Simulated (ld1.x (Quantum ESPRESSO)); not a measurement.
# C: PAW pseudisation with PBEsol, fully relativistic reference atom.

Input for ld1.x (Quantum ESPRESSO) 7.5:

```
&input
   title='C', zed=6., rel=2, dft='PBESOL', iswitch=3,
   config='[He] 2s2 2p2 3d-2', rel_dist='average',
   nld=5, rlderiv=2.85, eminld=-3.0, emaxld=5.0, deld=0.02
 /
 &inputp
   pseudotype=3, lpaw=.true., tm=.true., lloc=-2, rcloc=2.40,
   nlcc=.false.,
   which_augfun='BG', rmatch_augfun=0.95,
   file_pseudopw='C.UPF', file_wfcaegen='ae.wfc', file_wfcncgen='nc.wfc', file_beta='beta', file_chi='chi', file_wfcusgen='us.wfc'
 /
5
2S  1  0   2.00   0.00  1.35  1.45  0.0
2S  1  0   0.00  -0.25  1.35  1.45  0.0
2P  2  1   2.00   0.00  2.45  2.60  0.0
2P  2  1   0.00   3.50  2.45  2.60  0.0
3D  3  2  -2.00   0.15  1.95  2.45  0.0
 &test
   configts(1)='2s2 2p2'
 /
```

Command:

```bash
ld1.x < C.in > C.out
```

The program printed (shortened: banner, matrices, multipoles, cross overlaps and the repeated all-electron block are left out):

```
Program LD1 v.7.5

     !!!!!!!!!!!!!!!!!!! WARNING !!!!!!!!!!!!!!!!!!!!!!!
     Message from routine ld1_readin:
     US requires at least two energies per channel 3D
     !!!!!!!!!!!!!!!!!!!!!!!!!!!!!!!!!!!!!!!!!!!!!!!!!!!

     !!!!!!!!!!!!!!!!!!! WARNING !!!!!!!!!!!!!!!!!!!!!!!
     Message from routine ld1_readin:
     US requires at least two energies per channel 3D
     !!!!!!!!!!!!!!!!!!!!!!!!!!!!!!!!!!!!!!!!!!!!!!!!!!!
     --------------------------- All-electron run ----------------------------

     C
     dirac relativistic calculation

     atomic number is  6.00
     dft =PBESOL   lsd =0 sic =0 latt =0  beta=0.20 tr2=1.0E-14
     Exchange-correlation= PBESOL
                           (   1   4  10   8   0   0   0)
     mesh =1073 r(mesh) = 100.30751 a.u. xmin = -7.00 dx = 0.01250
     1 Ry =  13.60569312 eV, c = 137.03599908

     n l j   nl                  e(Ry)          e(Ha)          e(eV)
     Spin orbit split results
     1 0 0.5 1S 1( 2.00)       -19.9946        -9.9973      -272.0406
     2 0 0.5 2S 1( 2.00)        -1.0031        -0.5016       -13.6480
     2 1 0.5 2P 1( 0.67)        -0.3851        -0.1925        -5.2391
     2 1 1.5 2P 1( 1.33)        -0.3844        -0.1922        -5.2304
     Averaged results
     1 0     1S 1( 2.00)       -19.9946        -9.9973      -272.0406
     2 0     2S 1( 2.00)        -1.0031        -0.5016       -13.6480
     2 1     2P 1( 2.00)        -0.3846        -0.1923        -5.2333

     final scf error:  4.8E-15 reached in  23 iterations

     Etot =     -75.187004 Ry,     -37.593502 Ha,   -1022.971307 eV

     Ekin =      74.945536 Ry,      37.472768 Ha,    1019.685960 eV
     Encl =    -175.654700 Ry,     -87.827350 Ha,   -2389.903939 eV
     Eh   =      35.311949 Ry,      17.655974 Ha,     480.443536 eV
     Exc  =      -9.789789 Ry,      -4.894894 Ha,    -133.196864 eV

     normalization and overlap integrals

     s(1S/1S) =  1.000000  <r> =   0.2713  <r2> =    0.0998  r(max) =   0.1752
     s(2S/2S) =  1.000000  <r> =   1.5763  <r2> =    3.0088  r(max) =   1.2162
     s(2P/2P) =  1.000000  <r> =   1.7987  <r2> =    4.2448  r(max) =   1.2011
     s(2P/2P) =  1.000000  <r> =   1.8001  <r2> =    4.2513  r(max) =   1.2011

     ------------------------ End of All-electron run ------------------------

     --------------------- Generating PAW atomic setup --------------------

      Generating local potential from pseudized AE potential:
      Matching radius rcloc =   2.4000
      Enforcing V''(0)=0 (lloc=-2)

      Local pseudo, rcloc= 2.419 Estimated cut-off energy=     5.24 Ry

      Computing core charge for PAW:

       r > 0.52 : true rho core
       r < 0.52 : rho core = a sin(br)/r    a=   4.41  b=   5.02

      Integrated core pseudo-charge :   0.64

     Fully relativistic calculation: |psi|^2

     Wfc 2S LC norm =  0.99995631 SC norm =  0.00004319 missing  0.00000050
     Speed at rcutus      0.721 a.u.,  v/c =  0.005264,  (v/c)^2 =  0.00002771

     Wfc 2P LC norm =  0.99996756 SC norm =  0.00003231 missing  0.00000012
     Speed at rcutus      0.175 a.u.,  v/c =  0.001279,  (v/c)^2 =  0.00000164

     Wfc 2P LC norm =  0.99996760 SC norm =  0.00003108 missing  0.00000132
     Speed at rcutus      0.176 a.u.,  v/c =  0.001283,  (v/c)^2 =  0.00000165
      Wfc-us  2S rcutus= 1.467  Estimated cut-off energy=    21.49 Ry
      Wfc-us  2S rcutus= 1.467  Estimated cut-off energy=    23.35 Ry
      Wfc-us  2P rcutus= 2.607  Estimated cut-off energy=    11.79 Ry
      Wfc-us  2P rcutus= 2.607  Estimated cut-off energy=    11.79 Ry
      Wfc-us  2P rcutus= 2.607  Estimated cut-off energy=    14.37 Ry
      Wfc-us  2P rcutus= 2.607  Estimated cut-off energy=    14.36 Ry
      Wfc-us  3D rcutus= 2.480  Estimated cut-off energy=    16.66 Ry
      Wfc-us  3D rcutus= 2.480  Estimated cut-off energy=    16.66 Ry

     Required augmentation: BG   radius:    0.950000
     Message from routine us2paw:
     WARNING: using Bloechl style augmentation functions is not a good idea, as analytical overlap are not implemented in pwscf: use BESSEL or GAUSS instead.
     Message from routine us2paw:
     WARNING: using Bloechl style augmentation functions is not a good idea, as analytical overlap are not implemented in pwscf: use BESSEL or GAUSS instead.
     Message from routine us2paw:
     WARNING: using Bloechl style augmentation functions is not a good idea, as analytical overlap are not implemented in pwscf: use BESSEL or GAUSS instead.
     Message from routine us2paw:
     WARNING: using Bloechl style augmentation functions is not a good idea, as analytical overlap are not implemented in pwscf: use BESSEL or GAUSS instead.
     [... 1 repeated lines left out ...]
     WARNING: using Bloechl style augmentation functions is not a good idea, as analytical overlap are not implemented in pwscf: use BESSEL or GAUSS instead.
     [... 1 repeated lines left out ...]
     WARNING: using Bloechl style augmentation functions is not a good idea, as analytical overlap are not implemented in pwscf: use BESSEL or GAUSS instead.
     [... 1 repeated lines left out ...]
     WARNING: using Bloechl style augmentation functions is not a good idea, as analytical overlap are not implemented in pwscf: use BESSEL or GAUSS instead.
     [... 1 repeated lines left out ...]
     WARNING: using Bloechl style augmentation functions is not a good idea, as analytical overlap are not implemented in pwscf: use BESSEL or GAUSS instead.
     [... 1 repeated lines left out ...]
     WARNING: using Bloechl style augmentation functions is not a good idea, as analytical overlap are not implemented in pwscf: use BESSEL or GAUSS instead.
     [... 1 repeated lines left out ...]
     WARNING: using Bloechl style augmentation functions is not a good idea, as analytical overlap are not implemented in pwscf: use BESSEL or GAUSS instead.
     [... 1 repeated lines left out ...]
     WARNING: using Bloechl style augmentation functions is not a good idea, as analytical overlap are not implemented in pwscf: use BESSEL or GAUSS instead.
     [... 1 repeated lines left out ...]
     WARNING: using Bloechl style augmentation functions is not a good idea, as analytical overlap are not implemented in pwscf: use BESSEL or GAUSS instead.
     [... 1 repeated lines left out ...]
     WARNING: using Bloechl style augmentation functions is not a good idea, as analytical overlap are not implemented in pwscf: use BESSEL or GAUSS instead.
     [... 1 repeated lines left out ...]
     WARNING: using Bloechl style augmentation functions is not a good idea, as analytical overlap are not implemented in pwscf: use BESSEL or GAUSS instead.
     [... 1 repeated lines left out ...]
     WARNING: using Bloechl style augmentation functions is not a good idea, as analytical overlap are not implemented in pwscf: use BESSEL or GAUSS instead.
     [... 1 repeated lines left out ...]
     WARNING: using Bloechl style augmentation functions is not a good idea, as analytical overlap are not implemented in pwscf: use BESSEL or GAUSS instead.
     [... 1 repeated lines left out ...]
     WARNING: using Bloechl style augmentation functions is not a good idea, as analytical overlap are not implemented in pwscf: use BESSEL or GAUSS instead.
     [... 1 repeated lines left out ...]
     WARNING: using Bloechl style augmentation functions is not a good idea, as analytical overlap are not implemented in pwscf: use BESSEL or GAUSS instead.
     [... 1 repeated lines left out ...]
     WARNING: using Bloechl style augmentation functions is not a good idea, as analytical overlap are not implemented in pwscf: use BESSEL or GAUSS instead.
     [... 1 repeated lines left out ...]
     WARNING: using Bloechl style augmentation functions is not a good idea, as analytical overlap are not implemented in pwscf: use BESSEL or GAUSS instead.
     [... 1 repeated lines left out ...]
     WARNING: using Bloechl style augmentation functions is not a good idea, as analytical overlap are not implemented in pwscf: use BESSEL or GAUSS instead.
     [... 1 repeated lines left out ...]
     WARNING: using Bloechl style augmentation functions is not a good idea, as analytical overlap are not implemented in pwscf: use BESSEL or GAUSS instead.
     [... 1 repeated lines left out ...]
     WARNING: using Bloechl style augmentation functions is not a good idea, as analytical overlap are not implemented in pwscf: use BESSEL or GAUSS instead.
     [... 1 repeated lines left out ...]
     WARNING: using Bloechl style augmentation functions is not a good idea, as analytical overlap are not implemented in pwscf: use BESSEL or GAUSS instead.
     [... 1 repeated lines left out ...]
     WARNING: using Bloechl style augmentation functions is not a good idea, as analytical overlap are not implemented in pwscf: use BESSEL or GAUSS instead.
     Gaussians generated with zeta:    33.518006

     Estimated PAW energy =  -17.407935 Ryd

     ------------------- End of pseudopotential generation -------------------

     Computing logarithmic derivative in   2.86340
     Computing logarithmic derivative in   2.86340
     Computing the partial wave expansion
     R is outside the sphere for l=    0 j= 0.50
     R is outside the sphere for l=    0 j= 0.50
     R is outside the sphere for l=    1 j= 0.50
     R is outside the sphere for l=    1 j= 0.50
     R is outside the sphere for l=    1 j= 1.50
     R is outside the sphere for l=    1 j= 1.50
     R is outside the sphere for l=    2 j= 1.50
     R is outside the sphere for l=    2 j= 2.50

     ---------------------- Testing the pseudopotential ----------------------

     C
     dirac relativistic calculation

     atomic number is  6.00   valence charge is  4.00
     dft = SLA  PW   PSX  PSC   lsd =0 sic =0 latt =0  beta=0.20 tr2=1.0E-14
     mesh =1073 r(mesh) = 100.30751 xmin = -7.00 dx = 0.01250

     n l  j  nl             e AE (Ry)       e PS (Ry)    De AE-PS (Ry)
     1 0 0.5 2S   1( 2.00)       -1.00311       -1.00311       -0.00000
     2 1 0.5 2P   1( 0.67)       -0.38507       -0.38507        0.00000
     2 1 1.5 2P   1( 1.33)       -0.38443       -0.38443        0.00000

     eps = 1.7E-15  iter =  3

     Etot =     -75.187004 Ry,     -37.593502 Ha,   -1022.971307 eV
     Etotps =   -17.407935 Ry,      -8.703968 Ha,    -236.847024 eV

     Ekin =      11.439620 Ry,       5.719810 Ha,     155.643963 eV
     Encl =     -27.805369 Ry,     -13.902684 Ha,    -378.311316 eV
     Ehrt =       8.747604 Ry,       4.373802 Ha,     119.017220 eV
     Ecxc =      -9.789791 Ry,      -4.894895 Ha,    -133.196891 eV

     ---------------------- End of pseudopotential test ----------------------
```

Generation and configuration tests took about 1.1 s on one core of a shared server CPU.

Transferability test of the new file with ld1.x, input:

```
&input
   title='C', zed=6., rel=2, dft='PBESOL', iswitch=2,
   config='[He] 2s2 2p2 3d-2', rel_dist='average'
 /
 &test
   file_pseudo='C.UPF', nconf=8,
   configts(1)='2s2 2p2',
   configts(2)='2s2 2p1',
   configts(3)='2s2 2p0',
   configts(4)='2s1 2p0',
   configts(5)='2s2 2p2.3',
   configts(6)='2s1 2p2',
   configts(7)='2s2 2p1.5',
   configts(8)='2s0 2p4'
 /
```

```bash
ld1.x < C.test.in > C.test.out
```

Pseudopotential blocks of its output, shortened (energy terms left out):

```
     ---------------------- Testing the pseudopotential ----------------------

     n l  j  nl             e AE (Ry)       e PS (Ry)    De AE-PS (Ry)
     1 0 0.5 2S   1( 2.00)       -1.00311       -1.00311       -0.00000
     2 1 0.5 2P   1( 0.67)       -0.38507       -0.38507        0.00000
     2 1 1.5 2P   1( 1.33)       -0.38443       -0.38443        0.00000

     eps = 2.2E-15  iter =  3

     Etot =     -75.187004 Ry,     -37.593502 Ha,   -1022.971309 eV
     Etotps =   -17.407935 Ry,      -8.703968 Ha,    -236.847024 eV

     ---------------------- End of pseudopotential test ----------------------

          ---------------------- Testing the pseudopotential ----------------------

     n l  j  nl             e AE (Ry)       e PS (Ry)    De AE-PS (Ry)
     1 0 0.5 2S   1( 2.00)       -1.88300       -1.88763        0.00463
     2 1 0.5 2P   1( 0.33)       -1.24316       -1.23833       -0.00483
     2 1 1.5 2P   1( 0.67)       -1.24231       -1.23749       -0.00482

     eps = 4.4E-15  iter = 19

     Etot =     -74.394055 Ry,     -37.197027 Ha,   -1012.182680 eV
     Etotps =   -16.615264 Ry,      -8.307632 Ha,    -226.062185 eV
     dEtot_ae =       0.792950 Ry
     dEtot_ps =       0.792671 Ry,   Delta E=       0.000279 Ry

     ---------------------- End of pseudopotential test ----------------------
```

The test run then stopped with an error in new_paw_hamiltonian: “negative rho”.
